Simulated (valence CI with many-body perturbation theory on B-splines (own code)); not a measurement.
**E1 line list for Hs⁹³⁺**

Method: configuration interaction combined with many-body perturbation theory (CI+MBPT): five valence electrons over a frozen Dirac-Fock core [Ne], radial functions for each j: 11 s, 11 p, 10 d, 8 f, 5 g, 2 h, with the one-electron correlation potential Σ1, the two-electron term Σ2, the three-electron term Σ3, Breit, model QED; selected CI, second order for the rest, scaled by the run's own slope (own B-spline code, finite nucleus).

No measured spectrum was set against this ion. As an estimate, large intervals hold to a few tenths of a per cent, small ones and those within an open d or f shell to about a per cent. Among the levels kept, up to 3800 cm⁻¹ of a level comes from second order outside the variational space, and about a tenth of that is noise between levels of different J, which matters for small intervals.

Lines 1 to 50 of 573 in falling wavelength, among levels below 6283.0 eV, chosen from the strongest by gf and those to the six lowest levels. Wavelengths and rates use the calculated energies. Electric multipoles are in the length gauge, E1 and E2 with the static RPA response of the core. Weak lines are less certain than strong ones. Lines between different terms over intervals too small for the method are left out, as are lines whose strength nearly cancels. The highest levels of a list are the least certain.

Levels are named by their leading jj configuration (3d3/2^4 stands for four electrons in 3d with j = 3/2), which in mixed levels can hold well under half, so a name can repeat and another be missing. Letters in brackets count levels of one name in rising energy.

```csv
λ vac (nm),Upper,Lower,A (s⁻¹),S (a.u.)
8.928,(3s^2 3p1/2^2 4p1/2) J=1/2,(3s^2 3p1/2^2 4s) J=1/2,3.64e+10,2.56e-02
4.656,(3s 3p1/2^2 3d3/2 3d5/2) J=9/2,(3s^2 3p1/2 3d3/2 3d5/2) J=7/2 [b],2.59e+10,1.29e-02
4.361,(3s 3p1/2 3p3/2^2 3d3/2) J=9/2,(3s^2 3p3/2^2 3d3/2) J=7/2,3.43e+10,1.41e-02
4.239,(3s 3p1/2 3p3/2 3d3/2^2) J=7/2 [b],(3s^2 3p3/2 3d3/2^2) J=7/2,3.30e+10,9.94e-03
4.022,(3s 3p1/2^2 3p3/2 3d5/2) J=9/2,(3s^2 3p1/2 3p3/2 3d5/2) J=9/2,3.20e+10,1.03e-02
3.994,(3s 3p1/2 3p3/2^2 3d5/2) J=11/2,(3s^2 3p3/2^2 3d5/2) J=9/2,5.55e+10,2.09e-02
3.980,(3s 3p1/2^2 3p3/2^2) J=5/2,(3s^2 3p1/2 3p3/2^2) J=5/2,2.61e+10,4.88e-03
3.936,(3s 3p1/2 3p3/2^2 3d5/2) J=9/2 [b],(3s^2 3p3/2^2 3d5/2) J=7/2,5.60e+10,1.68e-02
3.932,(3s^2 3p1/2 3p3/2 3d3/2) J=3/2 [a],(3s^2 3p1/2 3p3/2^2) J=1/2,6.63e+08,7.95e-05
3.893,(3s 3p1/2 3p3/2^2 3d5/2) J=7/2 [e],(3s^2 3p3/2^2 3d5/2) J=5/2 [b],4.78e+10,1.11e-02
3.868,(3s 3p1/2^2 3d5/2^2) J=9/2,(3s^2 3p1/2 3d5/2^2) J=9/2,4.74e+10,1.35e-02
3.868,(3s 3p1/2 3p3/2^3) J=5/2,(3s^2 3p3/2^3) J=3/2,5.52e+10,9.46e-03
3.828,(3p1/2^2 3p3/2^2 3d3/2) J=7/2,(3s 3p1/2 3p3/2^2 3d3/2) J=7/2 [c],4.13e+10,9.15e-03
3.798,(3s 3p1/2^2 3p3/2 3d5/2) J=9/2,(3s^2 3p1/2 3p3/2 3d5/2) J=7/2 [a],6.86e+10,1.86e-02
3.786,(3s 3p1/2^2 3p3/2^2) J=5/2,(3s^2 3p1/2 3p3/2^2) J=3/2,4.97e+10,7.99e-03
3.786,(3s 3p1/2^2 3d5/2^2) J=9/2,(3s^2 3p1/2 3d5/2^2) J=7/2,8.76e+10,2.35e-02
3.773,(3s^2 3p1/2 3p3/2 3d3/2) J=1/2 [a],(3s^2 3p1/2 3p3/2^2) J=1/2,2.86e+10,1.52e-03
3.756,(3s 3p1/2^2 3d5/2^2) J=5/2,(3s^2 3p1/2 3d5/2^2) J=5/2,6.37e+10,9.99e-03
3.733,(3s 3p1/2^2 3p3/2 3d3/2) J=7/2,(3s^2 3p1/2 3p3/2 3d3/2) J=7/2,4.75e+10,9.76e-03
3.716,(3s 3p1/2^2 3d3/2 3d5/2) J=7/2 [a],(3s^2 3p1/2 3d3/2 3d5/2) J=7/2 [a],5.98e+10,1.21e-02
3.713,(3s 3p1/2^2 3p3/2 3d5/2) J=5/2,(3s^2 3p1/2 3p3/2 3d5/2) J=3/2 [a],6.52e+10,9.88e-03
3.713,(3s 3p1/2^2 3d5/2^2) J=5/2,(3s^2 3p1/2 3d5/2^2) J=3/2,7.63e+10,1.16e-02
3.696,(3s 3p1/2^2 3d3/2 3d5/2) J=7/2 [a],(3s^2 3p1/2 3d3/2 3d5/2) J=5/2 [a],5.90e+10,1.18e-02
3.678,(3s^2 3p1/2 3p3/2 3d3/2) J=1/2 [b],(3s^2 3p1/2 3p3/2^2) J=1/2,8.05e+10,3.96e-03
3.664,(3s 3p1/2 3p3/2^2 3d3/2) J=7/2 [c],(3s^2 3p3/2^2 3d3/2) J=7/2,6.59e+10,1.28e-02
3.658,(3s^2 3p1/2 3p3/2 3d3/2) J=3/2 [b],(3s^2 3p1/2 3p3/2^2) J=1/2,8.22e+09,7.95e-04
3.633,(3s 3p1/2^2 3d3/2 3d5/2) J=9/2,(3s^2 3p1/2 3d3/2 3d5/2) J=9/2,6.08e+10,1.44e-02
3.627,(3s^2 3p1/2 3p3/2 3d3/2) J=3/2 [a],(3s^2 3p1/2 3p3/2^2) J=5/2,3.43e+10,3.23e-03
3.575,(3s 3p1/2^2 3d3/2^2) J=3/2,(3s^2 3p1/2 3d3/2^2) J=5/2,1.21e+11,1.09e-02
3.551,(3s 3p1/2 3p3/2^2 3d5/2) J=7/2 [b],(3s^2 3p3/2^2 3d5/2) J=7/2,5.25e+10,9.29e-03
3.531,(3s 3p1/2^2 3d5/2^2) J=3/2,(3s^2 3p1/2 3d5/2^2) J=5/2,1.19e+11,1.03e-02
3.516,(3s^2 3p1/2 3p3/2 3d3/2) J=5/2 [a],(3s^2 3p1/2 3p3/2^2) J=5/2,2.61e+10,3.36e-03
3.486,(3s^2 3p1/2 3d3/2^2) J=5/2,(3s^2 3p1/2 3p3/2 3d3/2) J=7/2,8.76e+10,1.10e-02
3.478,(3s^2 3p1/2 3d3/2 3d5/2) J=5/2 [b],(3s^2 3p1/2 3p3/2 3d5/2) J=7/2 [b],9.69e+10,1.21e-02
3.478,(3s 3p1/2^2 3d3/2 3d5/2) J=7/2 [b],(3s^2 3p1/2 3d3/2 3d5/2) J=9/2,1.08e+11,1.79e-02
3.471,(3s 3p1/2^2 3d5/2^2) J=7/2,(3s^2 3p1/2 3d5/2^2) J=9/2,1.17e+11,1.92e-02
3.469,(3s 3p1/2 3p3/2^2 3d5/2) J=9/2 [c],(3s^2 3p3/2^2 3d5/2) J=9/2,6.92e+10,1.43e-02
3.466,(3s^2 3p1/2 3p3/2 3d3/2) J=3/2 [a],(3s^2 3p1/2 3p3/2^2) J=3/2,4.32e+10,3.55e-03
3.435,(3s 3p1/2 3p3/2^2 3d5/2) J=7/2 [c],(3s^2 3p3/2^2 3d5/2) J=9/2,7.19e+10,1.15e-02
3.412,(3p1/2^2 3p3/2^2 3d3/2) J=5/2,(3s 3p1/2 3p3/2^2 3d3/2) J=7/2 [b],7.89e+10,9.28e-03
3.393,(3s^2 3p1/2 3p3/2 3d3/2) J=3/2 [b],(3s^2 3p1/2 3p3/2^2) J=5/2,9.49e+10,7.32e-03
3.378,(3s 3p1/2 3p3/2^2 3d5/2) J=5/2 [c],(3s^2 3p3/2^2 3d5/2) J=7/2,6.98e+10,7.97e-03
3.368,(3s 3p1/2 3p3/2^2 3d3/2) J=5/2 [e],(3s^2 3p3/2^2 3d3/2) J=7/2,9.52e+10,1.08e-02
3.366,(3s 3p1/2^2 3p3/2 3d5/2) J=7/2 [b],(3s^2 3p1/2 3p3/2 3d5/2) J=9/2,9.96e+10,1.50e-02
3.364,(3s^2 3p1/2 3p3/2 3d3/2) J=5/2 [a],(3s^2 3p1/2 3p3/2^2) J=3/2,2.35e+09,2.65e-04
3.352,(3s^2 3p1/2 3p3/2 3d3/2) J=7/2,(3s^2 3p1/2 3p3/2^2) J=5/2,7.29e+09,1.08e-03
3.342,(3s^2 3p1/2 3p3/2 3d3/2) J=1/2 [a],(3s^2 3p1/2 3p3/2^2) J=3/2,1.38e+09,5.10e-05
3.321,(3s 3p1/2 3p3/2 3d3/2^2) J=5/2 [e],(3s^2 3p3/2 3d3/2^2) J=7/2,8.45e+10,9.16e-03
3.320,(3p1/2^2 3p3/2 3d3/2^2) J=5/2,(3p1/2^2 3p3/2^2 3d3/2) J=7/2,1.43e+11,1.55e-02
3.288,(3s^2 3p1/2^2 3d3/2) J=3/2,(3s^2 3p1/2^2 3p3/2) J=3/2,3.13e+10,2.19e-03
```

Timing: the run behind this took 2.5 min of wall time on one thread of Arm Neoverse V1. The host was shared with other jobs.
